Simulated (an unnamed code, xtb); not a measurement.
One start, two levels: H9Si4 (intended: SMILES [SiH2][SiH]([SiH3])[SiH3]), all coordinates scaled by 0.88.

```xyz
13

Si    -1.9982     0.4930     0.6136
Si    -0.3258    -0.2518    -0.2360
Si     1.0306    -1.2849     0.9149
Si     0.5866     1.1709    -1.3912
H     -3.0330    -0.2342     0.8719
H     -1.8862     1.2461     1.6562
H     -0.8222    -1.1346    -1.0650
H      1.4395    -2.4028     0.4170
H      0.5132    -1.5686     2.0642
H      2.0796    -0.5710     1.1499
H      1.8693     1.1630    -1.2605
H      0.3538     1.0149    -2.6485
H      0.1929     2.3598    -1.0866
```
Charge 0, spin multiplicity 2.

With GFN2-xTB as run in xtb the first stationary point (minimum) lies 160.4 kcal/mol below the start; the intended bonds are there; point group C1.

Problem. What does B3LYP (VWN5)/def2-TZVP, unrestricted as run in the unnamed code give from the same start?

Solution. The same connectivity: the first stationary point (minimum) lies 151.0 kcal/mol below the start; the intended bonds are there; point group C1.
Distances (Å): Si1–Si2 2.338, Si1–H5 1.488, Si1–H6 1.487, Si2–Si3 2.361, Si2–Si4 2.355, Si2–H7 1.490, Si3–H8 1.486, Si3–H9 1.484, Si3–H10 1.484, Si4–H11 1.484, Si4–H12 1.484, Si4–H13 1.484; angles (°): Si2–Si1–H5 114.2, Si2–Si1–H6 113.4, H5–Si1–H6 109.1, Si1–Si2–Si3 111.5, Si1–Si2–Si4 110.2, Si1–Si2–H7 107.4, Si3–Si2–Si4 111.1, Si3–Si2–H7 108.1, Si4–Si2–H7 108.3, Si2–Si3–H8 111.0, Si2–Si3–H9 110.3, Si2–Si3–H10 109.6, H8–Si3–H9 108.7, H8–Si3–H10 108.6 (the first ones only). GFN2-xTB: This xTB method has no spin polarisation; the multiplicity only sets the occupations.
B3LYP (VWN5): <S²> = 0.75. Bonds are judged by distance (1.2 times the sum of covalent radii, 1.32 for bridging hydrogen, 1.5 where pieces are held stiffly; atoms across a flat four-ring of two O, N, S or halogen bridges, and doubly bridged s-block atoms, are not joined).
